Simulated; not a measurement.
Lv, 116 electrons, occupied as [Rn] 5f14 6d10 7p4 6f2 (a chosen configuration; the ground configuration is not known). Method: Dirac Kohn-Sham, LDA (Slater exchange, Perdew-Zunger correlation), spin-unpolarised, spherical densities, finite nucleus; open shells fill j = l - 1/2 first; Fermi nuclear charge, rms radius 6.12 fm (estimated from 0.836 A^(1/3) + 0.57 fm); computed with a radial shooting solver on a logarithmic mesh with Libxc functionals.

Radial electron density D(r) = 4 pi r^2 rho(r):

r (bohr)  D(r) (e/bohr)
0.001266          115.0
0.001814          150.9
0.002579          186.1
0.003697          213.3
0.005299          221.3
0.007535          206.8
0.0108            184.3
0.01548           186.7
0.02201           220.8
0.03155           234.5
0.04522           202.2
0.0643            216.3
0.09216           238.5
0.1321            176.4
0.1878            190.4
0.2692            137.8
0.3859            81.30
0.5487            75.22
0.7865            39.92
1.127             21.70
1.603             9.760
2.297             3.557
3.293             1.121
4.682            0.2907
6.711            0.1784
9.619            0.1629
13.68           0.08706
19.61           0.01605
28.1          0.0006528

D(r) has 5 maxima, at r = 0.00501, 0.0287, 0.0844, 0.199, 0.456 bohr, and minima at 0.0128, 0.0506, 0.145, 0.386 bohr, inside which lie 2.33, 10.42, 30.32, 63.58 electrons.

The run behind this needed 0.22 s on one thread (processor not recorded).
